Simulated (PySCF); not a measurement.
Someone meant to run PySCF with CASSCF(4,5)/STO-3G on Br₃FSi, singlet, at a GFN2-xTB geometry.

The PySCF input:
```python
from pyscf import gto, scf, mcscf
import numpy

mol = gto.Mole()
mol.atom = '''
    F     0.008938    0.004065    2.001173
    Si    0.001836    0.000835    0.411167
    Br    1.973029   -0.691728   -0.233764
    Br   -0.389396    2.054751   -0.228791
    Br   -1.586667   -1.364403   -0.216499
'''
mol.basis = 'sto-3g'
mol.charge = 0
mol.spin = 0
mol.verbose = 4
mol.build()

mf = scf.RHF(mol)
mf.kernel()
mc = mcscf.CASSCF(mf, 5, 4)
mc.fix_spin_(ss=0.0)
mc.max_cycle_macro = 1
mc.kernel()
occ = numpy.linalg.eigvalsh(mc.fcisolver.make_rdm1(mc.ci, mc.ncas, mc.nelecas))[::-1]
ss = mc.fcisolver.spin_square(mc.ci, mc.ncas, mc.nelecas)[0]
print('natural occupations', occ.round(4), ' <S^2>', round(ss, 4))
```

The log (banner, timings and long lists left out):

```
CAS (2e+2e, 5o), ncore = 62, nvir = 1
max_cycle_macro = 1
max_cycle_micro = 4
conv_tol = 1e-07
conv_tol_grad = None
orbital rotation max_stepsize = 0.02
orbital rotation threshold for CI restart = 0.01
augmented hessian ah_max_cycle = 30
augmented hessian ah_conv_tol = 1e-12
augmented hessian ah_linear dependence = 1e-14
augmented hessian ah_level shift = 1e-08
augmented hessian ah_start_tol = 2.5
augmented hessian ah_start_cycle = 3
augmented hessian ah_grad_trust_region = 3
kf_trust_region = 3
kf_interval = 4
ci_response_space = 4
ci_grad_trust_region = 3
with_dep4 0
natorb = False
canonicalization = True
sorting_mo_energy = False
ao2mo_level = 2
internal_rotation = False
******** <class 'pyscf.fci.addons.SpinPenaltyFCISolver'> ********
max. cycles = 50
conv_tol = 1e-08
davidson only = True
linear dependence = 1e-12
level shift = 0.001
max iter space = 12
nroots = 1
pspace_size = 400
spin = None
CASCI E = -8017.81489829019  S^2 = 0.0000000
Set conv_tol_grad to 0.000316228
macro iter   1 ( 21 JK    4 micro), CASSCF E = -8017.81734446743  dE = -2.44617724e-03  S^2 = 0.0000000
               |grad[o]|=0.00523  |grad[c]|=0.021  |ddm|=0.0132  |maxRot[o]|=0.178
1-step CASSCF not converged,   1 macro ( 21 JK   4 micro) steps
CASSCF canonicalization
Density matrix diagonal elements [1.99506739e+00 1.99469567e+00 6.95144038e-03 1.71910442e-03
 1.56639478e-03]
CASSCF energy = -8017.81734446743
CASCI E = -8017.81734446743  E(CI) = -2.97361367441772  S^2 = 0.0000000
natural occupations [1.9951e+00 1.9947e+00 7.0000e-03 1.7000e-03 1.6000e-03]  <S^2> 0.0
```

Question: Find the mistake and give the fix.

Answer: max_cycle_macro is too small. The run doesn't converge: `1-step CASSCF not converged,   1 macro ( 21 JK   4 micro) steps`. Mend: leave the default.
```diff
 mc.fix_spin_(ss=0.0)
-mc.max_cycle_macro = 1
 mc.kernel()
```
The mended run converges to -8017.83279 Eh.
